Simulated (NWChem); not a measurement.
Molecule: B2H6; SMILES of its parts B.B

```xyz
8

B      0.0000     0.8812     0.0000
B      0.0000    -0.8812     0.0000
H      0.0000     0.0000     0.9937
H      1.0513     1.4670     0.0000
H     -1.0513     1.4670     0.0000
H      0.0000     0.0000    -0.9937
H      1.0513    -1.4670     0.0000
H     -1.0513    -1.4670     0.0000
```
Atoms are numbered in this order, from 1.

Program: NWChem. Geometry: optimised at PBE0/def2-SVP. Ions are spin-unrestricted doublets at the neutral geometry; other ion states weren't tried. Functional: LC-ωPBE (HJS hole) with def2-SVP; rows give the range parameter ω in 1/bohr.

| range parameter (1/bohr) | vertical ionisation energy, ΔSCF (eV) | −ε(HOMO) (eV) | ΔSCF minus −ε(HOMO) (eV) |
|---|---|---|---|
| 0.05 | 11.24 | 8.46 | 2.78 |
| 0.20 | 11.53 | 10.42 | 1.11 |
| 0.30 | (withheld) | (withheld) | (withheld) |
| 0.35 | 12.04 | 11.73 | 0.31 |
| 0.40 | 12.19 | 12.04 | 0.15 |

Q: Some entries are withheld; supply them.

A: 
- 0.30, vertical ionisation energy, ΔSCF (eV): 11.87
- 0.30, −ε(HOMO) (eV): 11.36
- 0.30, ΔSCF minus −ε(HOMO) (eV): 0.51
